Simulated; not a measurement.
H4O3SSi, SMILES `O[Si](O)(O)S`. Charge 0, multiplicity 1.

Cartesian coordinates in Å:
```
O 0.153 1.596 -0.040
Si 0.042 -0.025 0.088
O -1.341 -0.318 0.900
O 1.238 -0.751 0.933
S 0.149 -0.814 -1.881
H -0.245 2.102 0.672
H -1.505 -1.220 1.179
H 2.118 -0.733 0.554
H -0.608 0.163 -2.406
```

Task: What are the harmonic wavenumbers in cm⁻¹ at PBE0-D4/def2-TZVP (finite differences of forces, unscaled)? (An estimate is asked.)

Result: The calculation gave: 130, 186, 216, 261, 267, 305, 329, 338, 364, 531, 729, 808, 830, 839, 877, 977, 1000, 2718, 3906, 3922, 3926.

Task: Is this a minimum?

Result: Yes, all 21 modes are real.

Task: Give the ideal-gas thermochemistry at 298.15 K and 1 bar (rigid rotor, harmonic oscillator; point group C1, symmetry number 1).

Result: Zero-point energy 140.3 kJ/mol; H(298) − E = 163.1 kJ/mol; entropy 353.1 J/(mol·K), of which translation 167.7, rotation 113.3, vibration 72.1; G(298) − E = 57.8 kJ/mol.

Wall-clock times of runs on this molecule (9 atoms): PBE0-D4/def2-TZVP relaxation, 58 s; PBE0-D4/def2-TZVP vibrational analysis, 3.1 min. They ran on 4 threads (processor not recorded). The program was a development build.
